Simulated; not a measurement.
C$_{6}$H$_{14}$B, charge +1, singlet, at a GFN2-xTB geometry (a state made from the parent by changing its charge), with bond 8-1 at 2.2 times its length; PBE0/STO-3G.

The program was given this input:
Input:
```yaml
crystal:
  periodic: [false, false, false]
  atoms:
    - {symbol: C, position_ang: [-2.32616295, -1.08860947, 0.55634532]}
    - {symbol: C, position_ang: [-1.34362970, -0.70306038, -0.43238568]}
    - {symbol: B, position_ang: [0.05146524, -0.22426820, -0.22094325]}
    - {symbol: C, position_ang: [0.35849703, 1.32689589, -0.03041121]}
    - {symbol: C, position_ang: [-0.80759632, 2.28514476, 0.15813104]}
    - {symbol: C, position_ang: [1.29928609, -1.21794760, -0.21644164]}
    - {symbol: C, position_ang: [2.67752649, -0.61603859, -0.00734129]}
    - {symbol: H, position_ang: [-1.48430604, -1.13000773, 2.79268463]}
    - {symbol: H, position_ang: [-3.18105641, -0.40227735, 0.49152355]}
    - {symbol: H, position_ang: [-2.77147817, -2.05409315, 0.29082265]}
    - {symbol: H, position_ang: [-1.71325019, -0.72706126, -1.45692747]}
    - {symbol: H, position_ang: [0.92898514, 1.61354039, -0.91999808]}
    - {symbol: H, position_ang: [1.05139283, 1.42536779, 0.80877176]}
    - {symbol: H, position_ang: [-1.47378036, 2.28506970, -0.70048760]}
    - {symbol: H, position_ang: [-0.41937976, 3.29461408, 0.28059690]}
    - {symbol: H, position_ang: [-1.38192065, 2.04476944, 1.04908082]}
    - {symbol: H, position_ang: [1.28050917, -1.75765258, -1.16725081]}
    - {symbol: H, position_ang: [1.10899677, -1.96940341, 0.55507275]}
    - {symbol: H, position_ang: [3.42028447, -1.41076326, -0.05522584]}
    - {symbol: H, position_ang: [2.76733441, -0.14169839, 0.96624108]}
    - {symbol: H, position_ang: [2.92201324, 0.11004846, -0.77774603]}
basis:
  gaussian:
    orbitals: STO-3G
hamiltonian:
  xc: pbe0
total_charge: 1
scf: {lower_state_search: off}
magnetization: {spin_polarized: true}
```

Problem. Predict the main parts of the log of this run.

Solution. 
```
Functional definition: PBE0
these checks for a lower state are left out or cut short: stability, starts, cluster_reference, orbital_swaps, neighbouring_geometries, increment
679 factors; integrals over basis functions are off by at most 9.7e-5 eV
mean field evaluation 1: about -7018.2134 eV, gradient 1.5e1 eV
mean field evaluation 2: about -7013.4732 eV, gradient 2.7e1 eV
mean field evaluation 4: about -7019.8551 eV, gradient 2.1e0 eV
mean field evaluation 8: about -7019.7638 eV, gradient 1.6e-1 eV
mean field evaluation 16: about -7019.7640 eV, gradient 5.6e-5 eV
mean field -7019.76401252 eV, -257.9715692931 hartree, gradient 2.1e-6 eV, S^2 0.000000; 0 other end points of the search recorded, 0 dependent functions left out
reference -7019.76403915 eV, -257.9715702719 hartree; 27, 27 occupied and 22, 22 virtual orbitals, 679 factors
Total energy: -7019.76403915 eV, -257.9715702719 hartree
Checks for a lower state left out: stability, starts, cluster_reference, orbital_swaps, neighbouring_geometries, increment
```
